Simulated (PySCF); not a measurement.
**Relativistic effects on the NMR shieldings of [SnH3]- (SMILES [SnH3-])**

Geometry:
```json
{"atom": "Sn1", "x (Å)": "0.019", "y (Å)": "-0.023", "z (Å)": "0.748"}
{"atom": "H2", "x (Å)": "1.522", "y (Å)": "-0.014", "z (Å)": "-0.255"}
{"atom": "H3", "x (Å)": "-0.736", "y (Å)": "1.273", "z (Å)": "-0.261"}
{"atom": "H4", "x (Å)": "-0.721", "y (Å)": "-1.326", "z (Å)": "-0.262"}
```

Total charge -1.

Method: GIAO shieldings at PBE0/pcJ-1 (dyall-v2z on Sn), isolated molecule, finite nuclei, structure from PBE0-D3(BJ)/def2-SVP; PySCF 2.14.0.

Equivalent atoms are averaged.

Isotropic shieldings, non-relativistic:
| atoms | σ (ppm) |
| --- | --- |
| Sn1 | 3476 |
| H2/H3/H4 | 28.99 |

**Question.** How do these values change with scalar relativity and with spin–orbit coupling?

**Answer.** 
| atoms | place against the nearest atom past Zn | scalar change | spin change | σ, full (ppm) |
| --- | --- | --- | --- | --- |
| Sn1 | itself | +26 | +825 | 4327 |
| H2/H3/H4 | bonded | -0.20 | +1.50 | 30.29 |

Scalar change: spin-free X2C less non-relativistic. Spin change: spin–orbit X2C less spin-free X2C; at a heavy nucleus it also holds the spin-dependent field terms, which shield all compounds of the element alike (a few ppm at F already). At H2/H3/H4 (bonded): shielded by 1.50 ppm, so its chemical shift falls against a spin-free estimate.

**Question.** How much does spin–orbit coupling lower the total energy, and what happens to the HOMO–LUMO gap?

**Answer.** With screened-nuclear spin–orbit coupling the energy falls by 22.8 eV, nearly all of it in the cores of the heavy atoms; the gap goes from 5.90 to 5.85 eV.

Timing: 3 timed runs behind this (PBE0/pcJ-1 Sn:dyall-v2z NMR shielding; inputs of 4 atoms) needed 7.7 to 31 s of wall time each, on one thread of Arm Neoverse V1. The hosts were shared with other jobs, which can slow a run.
